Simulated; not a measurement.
Vertical ionisation energy (eV) of eight silicon and germanium compounds: PBE beside PBE0, computed with an electronic-structure code for isolated molecules in the bases named; differences from unrounded values. The eight are the first of their class met in an unordered collection, after screening for sound electronic states; none was chosen by its value. Functionals give these values as differences of separate SCF runs (ΔSCF), EOM-CCSD as a root; each molecule has one DFT geometry for both levels.

```csv
molecule,basis,PBE0,PBE,difference
"C₃H₈O₂Si, SMILES C=C[Si@@H](O)OC",def2-SVPD,9.93,9.49,-0.45
"CH₅FO₂Si₂, SMILES F[Si@H]1OC[SiH2]O1",def2-SVPD,10.66,10.18,-0.49
"C3H7FOSi, SMILES [Si@@H](CC=C)(O)F",def2-SVPD,9.44,9.29,-0.15
"C₃H₈O₂Si, SMILES C(/C)=C\O[SiH2]O",def2-SVPD,8.61,8.49,-0.12
"C3H10O2Si, SMILES O(CC)[Si@@H](C)O",def2-SVPD,9.83,9.34,-0.49
"C₂H₉ClOSi₂, SMILES CO[Si@H](Cl)[SiH2]C",def2-SVPD,9.77,9.34,-0.43
"CH6F2Si3, SMILES F[Si@H]1[SiH2][Si@@H](F)C1",def2-SVPD,9.45,9.21,-0.24
"GeH7NSi, SMILES N[SiH2][GeH3]",def2-SVPD,9.00,8.77,-0.23
```

PBE lies below PBE0 in 8 and above it in 0 of the eight; the mean signed difference is -0.32 and the largest -0.49 eV.
